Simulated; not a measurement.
C$_{4}$H$_{7}$FSi, SMILES `C[SiH2]C1=C(F)C1` at its PBE0-D4/def2-TZVP geometry, where that method's forces vanish. Total charge 0; spin multiplicity 1.

```csv
atom,x (Å),y (Å),z (Å)
C1,-1.835,-1.054,-0.753
Si2,-0.138,-0.361,-1.101
C3,0.586,0.383,0.412
C4,0.645,0.743,1.646
F5,0.038,0.774,2.805
C6,1.863,1.126,0.973
H7,-1.786,-1.828,0.016
H8,-2.509,-0.268,-0.404
H9,-2.263,-1.495,-1.655
H10,-0.196,0.693,-2.150
H11,0.786,-1.425,-1.580
H12,2.778,0.549,1.113
H13,2.030,2.162,0.678
```

Question: For each bond, give half the difference of the two atoms' forces along it (eV/Å; positive pushes the atoms apart) under PBE-D4, r2SCAN-D4, B3LYP-D4, ωB97M-V in def2-TZVPP. (Estimate.)

Answer: the program gave:
```csv
bond,length (Å),PBE-D4,r2SCAN-D4,B3LYP-D4,ωB97M-V
C1–Si2,1.866,0.02,0.02,0.13,0.04
C1–H7,1.092,0.11,-0.01,-0.04,-0.04
C1–H8,1.092,0.11,-0.01,-0.04,-0.04
C1–H9,1.092,0.10,-0.02,-0.04,-0.04
Si2–C3,1.835,-0.48,-0.26,-0.04,0.16
Si2–H10,1.488,0.09,-0.01,-0.10,-0.15
Si2–H11,1.488,0.09,-0.01,-0.10,-0.15
C3–C4,1.287,0.56,0.18,-0.19,-0.29
C3–C6,1.580,0.46,0.36,0.27,0.18
C4–F5,1.309,0.34,0.26,0.45,0.33
C4–C6,1.444,0.11,0.00,0.00,0.11
C6–H12,1.091,0.03,-0.07,-0.13,-0.16
C6–H13,1.091,0.03,-0.07,-0.13,-0.16
```

B3LYP here is the variant with VWN-RPA as its local correlation; programs differ in this.

Wall-clock times of runs on this molecule (13 atoms): PBE-D4/def2-TZVPP single point, 3.4 s; PBE0-D4/def2-TZVPP single point, 4 s; r2SCAN-D4/def2-TZVPP single point, 6.5 s; B97M-V/def2-TZVPP single point, 12 s; PBE0-D4/def2-TZVP relaxation, 48 s; PBE0-D4/def2-TZVP vibrational analysis, 4 min. They ran on 4 threads of Arm Neoverse V2. The hosts were shared, and the program was a development build.
